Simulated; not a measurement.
Pulling on the Al1–Cl4 bond in AlClFH (SMILES [F][AlH][Cl]) (multiplicity 1 held, fragments rigid). Energies count from the point at 2.087 Å.
Geometry at that point (charge 0, multiplicity 1):
```tsv
atom	x (Å)	y (Å)	z (Å)
Al	-0.5612	0.1772	-0.4707
H	-1.7558	-0.3699	-1.3032
F	-0.2159	1.7862	-0.4960
Cl	0.6468	-1.0594	0.6992
```

R- and RO- levels are restricted; in cc, def2 and unpolarised 6-31G sets they are followed outwards from rest. Active spaces are followed from a long bond inwards. Levels need not reach the same state.

Frozen-core correlation.

Codes used: unnamed code (Gaussian orbitals).

R-PBE/cc-pV(T+d)Z gives 5.216 eV for the energy at R = 6.679 Å.

### Question
Where do these levels fall relative to PBE: R-r2SCAN/cc-pV(T+d)Z, R-wB97X-V/cc-pV(T+d)Z, R-MP2/cc-pV(T+d)Z, R-CCSD(T)/cc-pV(T+d)Z, SC-NEVPT2 on CASSCF(6,4)/cc-pV(T+d)Z, FIC-MRCISD+Q on CASSCF(6,4)/cc-pV(T+d)Z.

### Answer
R-r2SCAN/cc-pV(T+d)Z 0.463; R-wB97X-V/cc-pV(T+d)Z 1.894; R-MP2/cc-pV(T+d)Z 1.059; R-CCSD(T)/cc-pV(T+d)Z -3.780; SC-NEVPT2 on CASSCF(6,4)/cc-pV(T+d)Z -0.100; FIC-MRCISD+Q on CASSCF(6,4)/cc-pV(T+d)Z -0.096 eV. 3 of 6 lie above PBE; the widest gap is to R-CCSD(T)/cc-pV(T+d)Z. That value is a failure of the method, not the bond's true energy: on a closed-shell reference the CCSD(T) curve turns over as the bond breaks, and here it ends far below both multireference levels.

Doubts at one or more of the structures used: a restricted determinant that unrestricted orbitals would lower (R-PBE/cc-pV(T+d)Z, R-r2SCAN/cc-pV(T+d)Z, R-wB97X-V/cc-pV(T+d)Z, R-MP2/cc-pV(T+d)Z, R-CCSD(T)/cc-pV(T+d)Z); other coupled-cluster roots lie near (R-CCSD(T)/cc-pV(T+d)Z); T1 above 0.05 (R-CCSD(T)/cc-pV(T+d)Z); active orbitals that take no part (SC-NEVPT2 on CASSCF(6,4)/cc-pV(T+d)Z, FIC-MRCISD+Q on CASSCF(6,4)/cc-pV(T+d)Z).

The program is a code for electronic structure.
